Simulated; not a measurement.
A set of 12 reactions (ligand exchange), with CCSD(T)/CBS values in kJ/mol:

```
                                                                  reaction      ΔE
       `CO[SiH2][SiH2]F` + `O[SiH](O)O` → `O[SiH](O)O[SiH2]F` + `CO[SiH3]`  -145.4
     `[NH2][Ge][N]([SiH3])[SiH3]` + H–F → `[F][Ge][N]([SiH3])[SiH3]` + NH₃   -59.2
        `[CH3][Zn][NH][AlH2]` + `N=CO` → `[CH3][Zn][O]C=N` + `[NH2][AlH2]`   -14.7
              `C[O][Al]([NH2])[SH]` + NH₃ → `[NH2][Al]([NH2])[SH]` + CH₃OH    47.1
               `C[SiH]([AlH2])[GaH2]` + NH₃ → `C[SiH](N)[GaH2]` + `[AlH3]`   -23.8
               `[CH3][In]([CH3])[SH]` + NH₃ → `[CH3][In]([NH2])[SH]` + CH₄   -34.3
                                 `CC(N)[SiH2]F` + NH₃ → `N[SiH2]F` + `CCN`   -82.7
     `[SiH3][NH][AlH][BH]Cl` + `BC(O)O` → `BC(O)OBCl` + `[AlH2][NH][SiH3]`  -154.4
  `C[O][Mo](=[NH])(=[NH])[F]` + NH₃ → `[NH]=[Mo](=[NH])([NH2])[F]` + CH₃OH    30.2
   `C[O][Mo](=[NH])(=[NH])[F]` + HCl → `[NH]=[Mo](=[NH])([F])[Cl]` + CH₃OH   -34.5
               `C[SiH]([AlH2])[GaH2]` + NH₃ → `C[SiH](N)[AlH2]` + `[GaH3]`    -3.9
`C[Si](F)(Cl)[GeH3]` + `CN[SiH2]O` → `C[N]([GeH3])[SiH2]O` + `C[SiH](F)Cl`    -0.2
```

Program: an electronic-structure code. Geometries: PBE0-D4/def2-TZVP. ΔE: electronic, gas phase. CBS: MP2 limit from def2 TZ/QZ plus the TZ coupled-cluster correction, frozen cores. This one scheme is used for every species. DFT in def2-TZVPP. B3LYP here is the variant with VWN-RPA as its local correlation; programs differ in this. Elements past krypton have def2 core potentials. For Ga, Ge, In, Mo outer-core shells are correlated without core-valence functions, which leaves a few kJ/mol of doubt a bond. Scalar relativity is left out up to krypton. Each species was taken in one conformer, which may not be the lowest. Close contacts that the SMILES don't draw, and that count in the energies: O···B 1.66 Å in `BC(O)O`; O···B 1.70 Å in `BC(O)OBCl`.

Problem. Give the mean, mean absolute and largest difference (level minus CCSD(T)/CBS, kJ/mol) for: PBE0-D4, B2PLYP, PBE, PBE0, B3LYP, HF/def2-TZVPP, MP2/def2-TZVPP, SCS-MP2/def2-TZVPP, CCSD(T)/def2-TZVPP, HF/def2-QZVPP, MP2/def2-QZVPP, SCS-MP2/def2-QZVPP, MP2/CBS(def2), CCSD/CBS(def2). (Best estimate.)

Solution. The program gave:
```json
{"level": "PBE0-D4", "mean": "5.7", "mean absolute": "6.2", "largest": "19.4"}
{"level": "B2PLYP", "mean": "-3.0", "mean absolute": "4.6", "largest": "-11.8"}
{"level": "PBE", "mean": "8.0", "mean absolute": "10.2", "largest": "29.9"}
{"level": "PBE0", "mean": "4.3", "mean absolute": "6.4", "largest": "19.0"}
{"level": "B3LYP", "mean": "-2.2", "mean absolute": "5.7", "largest": "-18.3"}
{"level": "HF/def2-TZVPP", "mean": "-14.0", "mean absolute": "14.2", "largest": "-27.9"}
{"level": "MP2/def2-TZVPP", "mean": "-2.7", "mean absolute": "5.6", "largest": "-9.7"}
{"level": "SCS-MP2/def2-TZVPP", "mean": "-5.1", "mean absolute": "6.4", "largest": "-11.7"}
{"level": "CCSD(T)/def2-TZVPP", "mean": "0.2", "mean absolute": "1.9", "largest": "5.2"}
{"level": "HF/def2-QZVPP", "mean": "-15.0", "mean absolute": "15.3", "largest": "-29.9"}
{"level": "MP2/def2-QZVPP", "mean": "-3.2", "mean absolute": "5.3", "largest": "-11.5"}
{"level": "SCS-MP2/def2-QZVPP", "mean": "-5.6", "mean absolute": "6.4", "largest": "-11.9"}
{"level": "MP2/CBS(def2)", "mean": "-2.9", "mean absolute": "4.7", "largest": "-13.6"}
{"level": "CCSD/CBS(def2)", "mean": "-2.1", "mean absolute": "2.1", "largest": "-4.0"}
```

The largest T1 diagnostic in the set is 0.022, for `[NH]=[Mo](=[NH])([NH2])[F]` (customary mark 0.02).

CCSD(T)/CBS is a level of theory with its own doubt, and the functionals carry their triple-zeta basis error, so these figures describe this set and don't rank the functionals.

Wall times of runs on species here (2 to 14 atoms): PBE0-D4/def2-TZVPP single point (38 runs), 0.15 to 6 s each on 2 to 8 threads, plus one NVIDIA H100 GPU for one of the runs; CCSD(T)/def2-QZVPP single point (9 runs), 0.75 s to 9.2 min each on 2 threads; MP2/def2-QZVPP single point (27 runs), 6.5 to 43 s each on 2 to 8 threads, plus one NVIDIA H100 GPU for one of the runs; PBE0-D4/def2-TZVP relaxation (38 runs), 0.65 s to 2.8 min each on 2 to 8 threads, plus one NVIDIA H100 GPU for one of the runs; CCSD(T)/def2-TZVPP single point (36 runs), 0.25 s to 16 min each on 2 to 8 threads, plus one NVIDIA H100 GPU for one of the runs; PBE0-D4/def2-TZVP vibrational analysis (36 runs), 1.2 s to 4.2 min each on 2 to 8 threads. They ran on various AMD EPYC, Arm Neoverse and Intel Xeon processors (where recorded). Some hosts and some GPUs were shared with other jobs. The program was a development build.
